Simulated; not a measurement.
A set of 12 reactions (ligand exchange), with CCSD(T)/CBS values in kJ/mol:

```tsv
reaction	ΔE
`ClBCl` + `CCO` → `CCOBCl` + HCl	-60.4
`C[CH2][Ga]([F])[F]` + `C[SeH]` → `C[Se][Ga]([F])[F]` + `CC`	-100.5
`C[SiH2]OC(C)=O` + `OC(F)(F)F` → `C[SiH2]OC(F)(F)F` + `CC(=O)O`	-7.4
`[CH3][Sn]([CH3])([Cl])[Cl]` + H₂S → `[CH3][Sn]([SH])([Cl])[Cl]` + CH₄	-71.4
`[OH][GeH2][Br]` + NH₃ → `[NH2][GeH2][OH]` + HBr	80.1
`C[N]([GeH3])[InH2]` + `BNC` → `B[N](C)[GeH3]` + `C[NH][InH2]`	14.0
`C[SiH2][Al]([CH3])[Cl]` + NH₃ → `[CH3][Al]([NH2])[Cl]` + `C[SiH3]`	-97.1
`[CH3][Ga]([Cl])[C]#N` + NH₃ → `[CH3][Ga]([NH2])[Cl]` + `C#N`	-5.8
`[CH3][Al]([CH3])[O]B(O)O` + `O=C/C=C\O` → `O[B-]1(O)OC=CC=[O+]1` + `[CH3][Al]([CH3])[OH]`	44.8
`[CH3][SnH]([AlH2])[SiH3]` + `[NH2][AlH2]` → `[AlH2][NH][AlH2]` + `[CH3][SnH2][SiH3]`	-52.3
`O[SiH2]O[SiH2][SiH3]` + `O[SiH3]` → `[SiH3]O[SiH2][SiH3]` + `O[SiH2]O`	-1.5
`[GeH3][O][GeH3]` + `[SH][GeH3]` → `[GeH3][S][GeH3]` + `[OH][GeH3]`	-20.5
```

Calculated with an electronic-structure code (gas phase, PBE0-D4/def2-TZVP geometries, no zero-point term in ΔE). CCSD(T)/CBS adds triple-zeta CCSD(T) − MP2 to the extrapolated MP2 energy (def2 sets, frozen cores). This one scheme is used for every species. DFT in def2-TZVPP. B3LYP here is the variant with VWN-RPA as its local correlation; programs differ in this. def2 core potentials past Kr. For Br, Ga, Ge, In, Se, Sn outer-core shells are correlated without core-valence functions, which leaves a few kJ/mol of doubt a bond. Scalar relativity is left out up to krypton. Each species was taken in one conformer, which may not be the lowest.

Give the mean, mean absolute and largest difference (level minus CCSD(T)/CBS, kJ/mol) for: r2SCAN-D4, PBE0-D4, B3LYP-D4, ωB97X-V, ωB97M-V, PBE, r2SCAN, B3LYP, HF/def2-TZVPP, CCSD/def2-TZVPP, CCSD(T)/def2-TZVPP, HF/def2-QZVPP, SCS-MP2/def2-QZVPP, HF/CBS(def2). (Best estimate.)

The calculation gave: 
```tsv
level	mean	mean absolute	largest
r2SCAN-D4	-0.9	2.9	-7.7
PBE0-D4	1.5	5.1	14.0
B3LYP-D4	-0.5	3.2	-7.1
ωB97X-V	-0.4	2.2	-5.3
ωB97M-V	-1.1	2.7	-6.9
PBE	2.8	5.9	16.6
r2SCAN	-0.9	3.0	-7.6
B3LYP	0.2	4.1	11.5
HF/def2-TZVPP	-1.2	8.3	-16.4
CCSD/def2-TZVPP	-0.1	2.9	6.6
CCSD(T)/def2-TZVPP	0.0	2.5	-6.0
HF/def2-QZVPP	-1.3	8.7	-17.6
SCS-MP2/def2-QZVPP	-0.9	2.7	-10.3
HF/CBS(def2)	-1.3	8.7	-17.8
```

The largest T1 diagnostic in the set is 0.018, for `O=C/C=C\O` (customary mark 0.02).

CCSD(T)/CBS is a level of theory with its own doubt, and the functionals carry their triple-zeta basis error, so these figures describe this set and don't rank the functionals.

Wall-clock times of runs on species here (2 to 15 atoms): PBE0-D4/def2-TZVPP single point (46 runs), 0.2 to 9.5 s each on 2 to 4 threads, plus one NVIDIA H100 GPU for 6 of the runs; B97M-V/def2-TZVPP single point (41 runs), 0.55 to 22 s each on 2 to 4 threads, plus one NVIDIA H100 GPU for 3 of the runs; MP2/def2-QZVPP single point (34 runs), 4 to 44 s each on 2 to 4 threads, plus one NVIDIA H100 GPU for 7 of the runs; PBE0-D4/def2-TZVP vibrational analysis (40 runs), 1.5 s to 4.7 min each on 2 to 4 threads, plus one NVIDIA H100 GPU for 3 of the runs. They ran on various AMD EPYC, Arm Neoverse and Intel Xeon processors (where recorded). Some hosts and some GPUs were shared with other jobs. The program was a development build.
